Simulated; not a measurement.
All-electron atom: Fm+ in [Rn] 5f12 6d1 (not the ground configuration). Method: scalar-relativistic Kohn-Sham, PBE, spin-unpolarised, spherical densities, point nucleus; computed with a radial shooting solver on a logarithmic mesh with Libxc functionals.

Radial electron density D(r) = 4 pi r^2 rho(r):

```
   r/bohr * D(r) (the largest magnitude, 202, reaches the edge; | marks zero)
0.0008115 |       *
0.0009448 |        *
 0.001109 |          *
 0.001301 |            *
 0.001527 |              *
 0.001792 |                 *
 0.002103 |                    *
 0.002467 |                       *
 0.002896 |                           *
 0.003371 |                              *
 0.003956 |                                 *
 0.004642 |                                    *
 0.005448 |                                      *
 0.006393 |                                       *
 0.007502 |                                        *
 0.008804 |                                       *
  0.01033 |                                     *
  0.01203 |                                   *
  0.01411 |                                  *
  0.01656 |                                  *
  0.01944 |                                     *
  0.02281 |                                         *
  0.02677 |                                               *
  0.03141 |                                                    *
  0.03686 |                                                      *
  0.04291 |                                                     *
  0.05036 |                                                *
   0.0591 |                                            *
  0.06935 |                                           *
  0.08138 |                                              *
  0.09551 |                                                   *
   0.1121 |                                                    *
   0.1315 |                                               *
   0.1531 |                                      *
   0.1797 |                                  *
   0.2109 |                                    *
   0.2474 |                                       *
   0.2904 |                                     *
   0.3408 |                            *
   0.3999 |                  *
   0.4693 |              *
   0.5463 |             *
   0.6411 |             *
   0.7523 |           *
   0.8829 |        *
    1.036 |      *
    1.216 |    *
    1.427 |   *
    1.674 | *
    1.949 |*
    2.287 |*
    2.684 *
     3.15 *
    3.697 *
    4.338 *
    5.091 *
    5.974 *
    6.955 *
    8.161 *
    9.578 *
    11.24 *
```

D(r) has 5 maxima, at r = 0.00709, 0.0375, 0.106, 0.255, 0.560 bohr, and minima at 0.0150, 0.0661, 0.184, 0.533 bohr, inside which lie 1.81, 10.73, 30.25, 64.01 electrons.

Run time: the run behind this needed 0.18 s (wall time) on one thread (processor not recorded).
